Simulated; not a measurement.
A set of 12 reactions (redistribution), with CCSD(T)/CBS values in kJ/mol:

| reaction | ΔE |
| --- | --- |
| `N[Si](N)(F)CF` + `OC=[Se]` → `N[Si](N)(O)F` + `FCC=[Se]` | -142.7 |
| `[AlH2][SiH2][SiH2]Cl` + `C[N]([GeH3])[SiH](O)F` → `CN([SiH2]Cl)[SiH](O)F` + `[AlH2][SiH2][GeH3]` | -50.3 |
| `[ZnH][O][SiH2]Br` + `[SiH3][CH2][GeH2][Cl]` → `[Cl][GeH2][SiH2]Br` + `[SiH3]C[O][ZnH]` | 249.6 |
| `B[Si](F)(F)F` + `N#C[SiH2]Cl` → `BC#N` + `F[Si](F)(F)[SiH2]Cl` | -23.3 |
| `COBBr` + `[SeH][SiH2]Br` → `BrBBr` + `CO[SiH2][SeH]` | 68.2 |
| `C=C(F)[SiH2]Cl` + `N[SiH2]SS` → `SS[SiH2]Cl` + `C=C(F)[SiH2]N` | 3.3 |
| `B[Si](F)(F)F` + `CBN(C)C` → `CB[Si](F)(F)F` + `BN(C)C` | -17.1 |
| `B[Se]CF` + `CBC([SiH3])Cl` → `CB[Se]CF` + `BC([SiH3])Cl` | 4.9 |
| `C[SiH](O)CF` + `[SiH3]C#[C][GeH3]` → `C[SiH]([SiH3])CF` + `OC#[C][GeH3]` | 232.7 |
| `[CH3][Al]([CH3])[TeH]` + `[CH3][AlH][O][SiH3]` → `[CH3][AlH][TeH]` + `C[CH2][AlH][O][SiH3]` | 64.5 |
| `N[Si](O)(F)Cl` + `[F][Sn]([F])([F])[SiH3]` → `O[Si](F)([SiH3])Cl` + `[NH2][Sn]([F])([F])[F]` | 123.2 |
| `C[Si@@H](O)O[Si@H](O)Cl` + `O[SiH](F)[O][GeH3]` → `O[SiH](Cl)[O][GeH3]` + `C[Si@H](O)O[Si@@H](O)F` | -1.1 |

Computed with an electronic-structure code on PBE0-D4/def2-TZVP structures; ΔE is electronic, products minus reactants. CCSD(T)/CBS is the MP2 limit (def2-TZVPP, def2-QZVPP) plus CCSD(T) − MP2 in def2-TZVPP, frozen cores. This one scheme is used for every species. DFT in def2-TZVPP. B3LYP here is the variant with VWN-RPA as its local correlation; programs differ in this. def2 core potentials past Kr. For Br, Ge, Se, Sn, Te outer-core shells are correlated without core-valence functions, which leaves a few kJ/mol of doubt a bond. Scalar relativity is left out up to krypton. Each species was taken in one conformer, which may not be the lowest. Close contacts that the SMILES don't draw, and that count in the energies: Cl···Al 2.53 Å in `[AlH2][SiH2][SiH2]Cl`.

Give the mean, mean absolute and largest difference (level minus CCSD(T)/CBS, kJ/mol) for: PBE-D4, r2SCAN-D4, B3LYP-D4, ωB97X-V, PBE, r2SCAN, B3LYP, MP2/def2-TZVPP, CCSD/def2-TZVPP, MP2/def2-QZVPP, SCS-MP2/def2-QZVPP, HF/CBS(def2), MP2/CBS(def2), CCSD/CBS(def2). (Best estimate.)

Computed: 
| level | mean | mean absolute | largest |
| --- | --- | --- | --- |
| PBE-D4 | -6.4 | 13.7 | -46.7 |
| r2SCAN-D4 | -2.1 | 6.5 | -20.2 |
| B3LYP-D4 | -2.8 | 6.8 | -20.5 |
| ωB97X-V | -2.0 | 5.3 | -19.5 |
| PBE | -6.3 | 13.5 | -45.5 |
| r2SCAN | -2.1 | 6.6 | -19.7 |
| B3LYP | -2.7 | 7.0 | -22.1 |
| MP2/def2-TZVPP | 1.9 | 3.3 | 13.8 |
| CCSD/def2-TZVPP | -0.3 | 1.7 | -3.6 |
| MP2/def2-QZVPP | 2.3 | 3.7 | 14.5 |
| SCS-MP2/def2-QZVPP | 1.7 | 3.4 | 12.7 |
| HF/CBS(def2) | 1.1 | 7.4 | -18.8 |
| MP2/CBS(def2) | 2.5 | 3.9 | 14.4 |
| CCSD/CBS(def2) | 0.3 | 1.7 | -3.7 |

The largest T1 diagnostic in the set is 0.017, for `[SiH3]C[O][ZnH]` (customary mark 0.02).

CCSD(T)/CBS is a level of theory with its own doubt, and the functionals carry their triple-zeta basis error, so these figures describe this set and don't rank the functionals.

Wall-clock times of runs on species here (4 to 15 atoms): PBE-D4/def2-TZVPP single point (47 runs), 0.75 to 12 s each on 2 to 4 threads, plus one NVIDIA H100 GPU for 4 of the runs; B3LYP-D4/def2-TZVPP single point (47 runs), 1 to 18 s each on 2 to 4 threads, plus one NVIDIA H100 GPU for 4 of the runs; wB97X-V/def2-TZVPP single point (47 runs), 2.2 to 29 s each on 2 to 4 threads, plus one NVIDIA H100 GPU for 4 of the runs; MP2/def2-QZVPP single point (44 runs), 6 to 75 s each on 2 to 4 threads, plus one NVIDIA H100 GPU for 5 of the runs; PBE0-D4/def2-TZVP relaxation (47 runs), 4.7 s to 3 min each on 2 to 4 threads, plus one NVIDIA H100 GPU for 5 of the runs; PBE0-D4/def2-TZVP vibrational analysis (35 runs), 11 s to 5.9 min each on 2 to 4 threads, plus one NVIDIA H100 GPU for one of the runs. They ran on various AMD EPYC, Arm Neoverse and Intel Xeon processors (where recorded). Some hosts and some GPUs were shared with other jobs. The program was a development build.
